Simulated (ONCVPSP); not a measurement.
Pseudopotential generation for Ni (Z = 28): ONCV, PBE, scalar-relativistic.

ONCVPSP 4.0.1 was run on this input:

```
# ATOM AND REFERENCE CONFIGURATION
# atsym  z   nc   nv     iexc    psfile
  Ni 28.00    3    4        4      upf
#
#   n    l    f
    1    0    2.00
    2    0    2.00
    2    1    6.00
    3    0    2.00
    3    1    6.00
    3    2    8.00
    4    0    2.00
#
# PSEUDOPOTENTIAL AND OPTIMIZATION
# lmax
    2
#
#   l,   rc,      ep,       ncon, nbas, qcut
    0    1.50    0.00    4    9   10.10
    1    1.15    0.00    4    7   10.60
    2    1.65    0.00    3    8    7.50
#
# LOCAL POTENTIAL
# lloc, lpopt,  rc(5),   dvloc0
    4    5    0.90    6.00
#
# VANDERBILT-KLEINMAN-BYLANDER PROJECTORs
# l, nproj, debl
    0    2    1.40
    1    2    4.00
    2    2    3.00
#
# MODEL CORE CHARGE
# icmod, fcfact, rcfact
    2    0.45    0.90
#
# LOG DERIVATIVE ANALYSIS
# epsh1, epsh2, depsh
   -6.00    5.00    0.04
#
# OUTPUT GRID
# rlmax, drl
    6.00    0.01
#
# TEST CONFIGURATIONS
# ncnf
    4
# nvcnf
#   n    l    f
    4
    3    0    2.00
    3    1    6.00
    3    2    8.00
    4    0    1.00
#
    4
    3    0    2.00
    3    1    6.00
    3    2    8.00
    4    0    0.00
#
    4
    3    0    2.00
    3    1    6.00
    3    2    7.00
    4    0    0.00
#
    5
    3    0    2.00
    3    1    6.00
    3    2    8.00
    4    0    1.00
    4    1    1.00
#
```

Command:

```bash
oncvpsp.x < Ni.dat > Ni.out
```

The program printed (shortened: citation, most of the input echo, consistency checks and plot data are left out):

```
ONCVPSP  (Optimized Norm-Conservinng Vanderbilt PSeudopotential)
scalar-relativistic version 4.0.1

#   n    l    f        energy (Ha)
    1    0    2.00    -3.0179302E+02
    2    0    2.00    -3.6081658E+01
    2    1    6.00    -3.1041524E+01
    3    0    2.00    -4.0813551E+00
    3    1    6.00    -2.6234603E+00
    3    2    8.00    -3.2611809E-01
    4    0    2.00    -2.0737762E-01

Reference configufation results
  iterations    31
  all-electron total energy (Ha)   -1.52053716D+03

Begin loop to  construct optimized pseudo wave functions
and semi-local pseudopoentials for all angular momenta

Calculating optimized projector #   1

 for l=   0

    Fraction of norm inside rc  0.985675
    Optimizing pswf for qcut=  10.10 a_B^-1,  ecut=  51.03 Ha
    Residual kinetic energy error=  4.86D-09 Ha

    Energy error per electron        Cutoff
         Ha          eV             Ha
         0.01000     0.27211       11.51
         0.00100     0.02721       15.54
         0.00010     0.00272       30.36
         0.00001     0.00027       37.05

Calculating optimized projector #   2

 for l=   0

    Fraction of norm inside rc  0.082155
    Optimizing pswf for qcut=  10.10 a_B^-1,  ecut=  51.03 Ha
    Residual kinetic energy error=  2.21D-08 Ha

    Energy error per electron        Cutoff
         Ha          eV             Ha
         0.01000     0.27211        8.40
         0.00100     0.02721       13.52
         0.00010     0.00272       30.53
         0.00001     0.00027       38.05

   Wellstate for l =  1  n =  5
     eigenvalue =   1.3765
     asymptotic potential =   1.8765
     half-point radius =  3.5665

Calculating optimized projector #   1

 for l=   1

    Fraction of norm inside rc  0.880902
    Optimizing pswf for qcut=  10.61 a_B^-1,  ecut=  56.28 Ha
    Residual kinetic energy error=  4.92D-06 Ha

    Energy error per electron        Cutoff
         Ha          eV             Ha
         0.01000     0.27211       32.65
         0.00100     0.02721       41.00
         0.00010     0.00272       48.25
         0.00001     0.00027       54.24

Calculating optimized projector #   2

 for l=   1

    Fraction of norm inside rc  0.039519
    Optimizing pswf for qcut=  10.61 a_B^-1,  ecut=  56.28 Ha
    Residual kinetic energy error=  7.64D-07 Ha

    Energy error per electron        Cutoff
         Ha          eV             Ha
         0.01000     0.27211       24.94
         0.00100     0.02721       34.69
         0.00010     0.00272       42.83
         0.00001     0.00027       49.73

   Wellstate for l =  2  n =  5
     eigenvalue =   2.6739
     asymptotic potential =   3.1739
     half-point radius =  3.0603

Calculating optimized projector #   1

 for l=   2

    Fraction of norm inside rc  0.874242
    Optimizing pswf for qcut=   7.51 a_B^-1,  ecut=  28.21 Ha
    Residual kinetic energy error=  6.08D-04 Ha

    Energy error per electron        Cutoff
         Ha          eV             Ha
         0.01000     0.27211       23.27
         0.00100     0.02721       27.33
         0.00010     0.00272       93.60

Calculating optimized projector #   2

 for l=   2

    Fraction of norm inside rc  0.191351
    Optimizing pswf for qcut=   7.51 a_B^-1,  ecut=  28.21 Ha
    Residual kinetic energy error=  5.71D-03 Ha

    Energy error per electron        Cutoff
         Ha          eV             Ha
         0.01000     0.27211       26.83
         0.00100     0.02721       73.59
         0.00010     0.00272      147.44

Construct Vanderbilt / Kleinmman-Bylander projectors

B matrix Hermiticity error, ll=   0
   1   2    4.1058E-04

  Orthonormal projector coefficients  7.1939E+00  1.1072E+00

B matrix Hermiticity error, ll=   1
   1   2   -4.5152E-04

  Orthonormal projector coefficients -2.4681E+00  7.8206E-01

B matrix Hermiticity error, ll=   2
   1   2   -2.8355E-04

  Orthonormal projector coefficients -5.6288E+00 -2.6790E+00

Model core correction analysis
  based on d2Exc/dn_idn_j

d2excae - all-electron derivatives

   -4.366262D-02   -4.047965D-02   -2.932659D-02   -1.880464D-03
   -4.047985D-02   -3.883720D-02   -2.894607D-02   -2.235711D-03
   -2.932700D-02   -2.894630D-02   -2.657990D-02   -6.554948D-03
   -1.880311D-03   -2.235406D-03   -6.553522D-03   -3.205955D-02

d2excps - pseudofunction derivatives with no core correction

   -6.016353D-02   -4.611396D-02   -2.294127D-02   -3.083276D-03
   -4.611527D-02   -4.368065D-02   -2.548956D-02   -2.598492D-03
   -2.294123D-02   -2.548967D-02   -2.829166D-02   -6.092559D-03
   -3.084170D-03   -2.598267D-03   -6.091164D-03   -3.180383D-02

rms 2nd derivative error    5.427195E-03

amplitude prefactor, scale prefactor
   12.0305    1.1642

d2excps - pseudofunction derivatives with core correction

   -4.414876D-02   -4.167341D-02   -2.281143D-02   -2.102656D-03
   -4.167342D-02   -4.178215D-02   -2.562565D-02   -2.319630D-03
   -2.281151D-02   -2.562575D-02   -2.850768D-02   -6.071988D-03
   -2.102542D-03   -2.319380D-03   -6.070594D-03   -3.174444D-02

rms 2nd derivative error    2.773804E-03

Pseudoatom total energy -160.429735

Diagnostic tests using Vanderbilt-Kleinman-Bylander pseudopotentials
  1 or more projectors used as specified by nproj input data

   l    rcore       rmatch      e in        delta e   norm test  slope test

   0   1.5051626   1.5508626  -4.0813551   0.0000085   1.0001815   1.0001504
   0   1.5051626   1.5508626  -0.2073776   0.0000026   1.0000297   1.0000196

   1   1.1568373   1.1919613  -2.6234603   0.0000341   1.0001785   1.0002062
   1   1.1568373   1.1919613   1.3765397   0.0001259   1.0003700   1.0003700

   2   1.6563462   1.7066364  -0.3261181  -0.0001784   0.9998405   0.9996242
   2   1.6563462   1.7066364   2.6738819  -0.0009060   1.0001937   1.0001937

 Testing for bound ghosts
   n   l    E NL Schr. Eq   E Basis Diag.   E Cutoff

   1   0       -4.081347       -4.081343    155.19
   2   0       -0.207375       -0.144958    155.19

   2   1       -2.623426       -2.623368    166.89

   3   2       -0.326297       -0.325406    125.78

 Testing for highly-localized positive-energy ghosts
       l    <radius>/rc     E Basis Diag.   E Cutoff

Test configuration 0

   n   l     f        eae           eps        diff
   1   0  2.0000 -301.79302479
   2   0  2.0000  -36.08165790
   2   1  6.0000  -31.04152425
   3   0  2.0000   -4.08135507   -4.08134660    8.46D-06
   3   1  6.0000   -2.62346029   -2.62342620    3.41D-05
   3   2  8.0000   -0.32611809   -0.32629654   -1.78D-04
   4   0  2.0000   -0.20737762   -0.20737502    2.61D-06

    Total energies and differences
      AE_ref= -1.52053716D+03  AE_tst= -1.52053716D+03  dif=  0.00D+00
      PS_ref= -1.60429735D+02  PS_tst= -1.60429735D+02  dif=  2.27D-13
      PSP excitation error= -2.27D-13

Test configuration 1

   n   l     f        eae           eps        diff
   1   0  2.0000 -302.12970706
   2   0  2.0000  -36.41105929
   2   1  6.0000  -31.37153017
   3   0  2.0000   -4.41610021   -4.41869460   -2.59D-03
   3   1  6.0000   -2.95872329   -2.96027669   -1.55D-03
   3   2  8.0000   -0.65871516   -0.66083796   -2.12D-03
   4   0  1.0000   -0.48450941   -0.48440780    1.02D-04

    Total energies and differences
      AE_ref= -1.52053716D+03  AE_tst= -1.52019455D+03  dif=  3.43D-01
      PS_ref= -1.60429735D+02  PS_tst= -1.60087154D+02  dif=  3.43D-01
      PSP excitation error=  3.07D-05

Test configuration 2

   n   l     f        eae           eps        diff
   1   0  2.0000 -302.52322818
   2   0  2.0000  -36.79354193
   2   1  6.0000  -31.75492161
   3   0  2.0000   -4.80484065   -4.81248243   -7.64D-03
   3   1  6.0000   -3.34774717   -3.35272429   -4.98D-03
   3   2  8.0000   -1.04241554   -1.04793618   -5.52D-03

    Total energies and differences
      AE_ref= -1.52053716D+03  AE_tst= -1.51955692D+03  dif=  9.80D-01
      PS_ref= -1.60429735D+02  PS_tst= -1.59449415D+02  dif=  9.80D-01
      PSP excitation error= -7.70D-05

Test configuration 3

   n   l     f        eae           eps        diff
   1   0  2.0000 -303.27509033
   2   0  2.0000  -37.56643301
   2   1  6.0000  -32.52586860
   3   0  2.0000   -5.53382286   -5.52929915    4.52D-03
   3   1  6.0000   -4.06840434   -4.06302012    5.38D-03
   3   2  7.0000   -1.72953876   -1.71399153    1.55D-02

    Total energies and differences
      AE_ref= -1.52053716D+03  AE_tst= -1.51818005D+03  dif=  2.36D+00
      PS_ref= -1.60429735D+02  PS_tst= -1.58075332D+02  dif=  2.35D+00
      PSP excitation error=  2.71D-03

Test configuration 4

   n   l     f        eae           eps        diff
   1   0  2.0000 -301.86620014
   2   0  2.0000  -36.15087028
   2   1  6.0000  -31.11097911
   3   0  2.0000   -4.15428891   -4.15608143   -1.79D-03
   3   1  6.0000   -2.69660547   -2.69760316   -9.98D-04
   3   2  8.0000   -0.39729886   -0.39860858   -1.31D-03
   4   0  1.0000   -0.25293995   -0.25293581    4.14D-06
   4   1  1.0000   -0.07773004   -0.07769482    3.52D-05

    Total energies and differences
      AE_ref= -1.52053716D+03  AE_tst= -1.52036827D+03  dif=  1.69D-01
      PS_ref= -1.60429735D+02  PS_tst= -1.60260813D+02  dif=  1.69D-01
      PSP excitation error= -2.57D-05
```

The run took about 6.1 s on one core of a shared server CPU.
